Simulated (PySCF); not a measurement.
## Vertical excitation energies

In(NH2Me)Me3, C4H14InN.
Structure used (PBE0-D3(BJ)/def2-SVP), in Å, numbered top down from 1:
```xyz
20
C4H14InN angstrom
In    -0.1477    0.3188   -0.8233
N     -0.0743    0.0944    1.5811
C      0.5386   -1.1461    2.0426
H     -1.0334    0.1766    1.9160
H      0.4244    0.9072    1.9417
H      0.5632   -1.2449    3.1412
H     -0.0132   -1.9999    1.6251
H      1.5686   -1.2043    1.6637
C      2.0200    0.2695   -1.1131
H      2.2846    0.5808   -2.1360
H      2.4309   -0.7406   -0.9583
H      2.5289    0.9611   -0.4219
C     -1.1888    2.2437   -0.8441
H     -1.3862    2.5592   -1.8809
H     -0.5952    3.0383   -0.3651
H     -2.1620    2.1791   -0.3314
C     -1.3107   -1.4991   -1.1806
H     -2.1668   -1.5682   -0.4896
H     -0.6982   -2.4071   -1.0646
H     -1.7201   -1.5044   -2.2032
```

Method used: TDDFT PBE0/def2-SVPD, vertical, gas phase, core orbitals frozen in the response, def2 core potentials past Kr in PySCF 2.14.0, density-fitted response routines. Spin–orbit coupling is left out.

| state | E (eV) | λ (nm) | f | \|μ\| (D) | main configurations (H = HOMO, L = LUMO) |
| --- | --- | --- | --- | --- | --- |
| S1 | 5.34 | 232.1 | 0.035 | 1.31 | H→L (59%), H-1→L (40%) |
| S2 | 5.36 | 231.1 | 0.039 | 1.38 | H-1→L (59%), H→L (40%) |
| S3 | 5.90 | 210.3 | 0.047 | 1.46 | H→L+1 (86%), H-1→L+1 (10%) |
| S4 | 5.91 | 209.8 | 0.048 | 1.47 | H-1→L+1 (86%), H→L+1 (10%) |
| S5 | 6.47 | 191.6 | 0.0097 | 0.63 | H→L+2 (80%), H→L+3 (12%) |
| S6 | 6.48 | 191.2 | 0.0084 | 0.59 | H-1→L+2 (71%), H-1→L+3 (11%), H→L+3 (8%) |
| S7 | 6.54 | 189.6 | 0.014 | 0.74 | H→L+3 (69%), H-1→L+3 (17%), H→L+2 (9%) |
| S8 | 6.55 | 189.4 | 0.022 | 0.95 | H-1→L+3 (67%), H-1→L+2 (20%) |
| S9 | 6.80 | 182.4 | 0.026 | 1.01 | H-2→L (87%) |

Triplets (Tamm–Dancoff): T1 5.16 eV, H→L (50%), H-1→L (39%); T2 5.18 eV, H-1→L (50%), H→L (39%); T3 5.65 eV, H→L+1 (82%); T4 5.66 eV, H-1→L+1 (83%).

The lowest singlet comes at 232 nm (515 kJ/mol) in the ultraviolet; it is of moderate strength; its leading configuration is HOMO→LUMO (59%). The largest oscillator strength of a single state is 0.048. S7/S8 lie within about 0.01 eV of each other. Löwdin shares by element: HOMO (one of a set within 0.03 eV) carbon 58% or more, indium 19% (atoms not listed hold the other 24%); LUMO indium 39%, hydrogen 19% or more, carbon 8% or more (atoms not listed hold the other 34%). Weighted by f, the mean energy of these states is 5.97 eV. The listed states span 1.46 eV, and the widest gap between neighbours is 0.56 eV (S4 to S5). Orbitals of the list HOMO-3 to LUMO+2 that lie within 0.01 eV of each other are written together with a slash and their weights summed (≥ marks a lower bound); for degenerate orbitals outside that list single weights are arbitrary. Only the lowest 10 singlets were computed, as vertical energies without vibronic structure. The highest level found (7.04 eV, f 0.0095 so far) is left out, since the window may have cut off a degenerate partner.

Time: 53 s (grids of density and orbitals included); peak memory 1.1 GiB. Hardware: one thread, Arm Neoverse V2 (aarch64) (shared host).
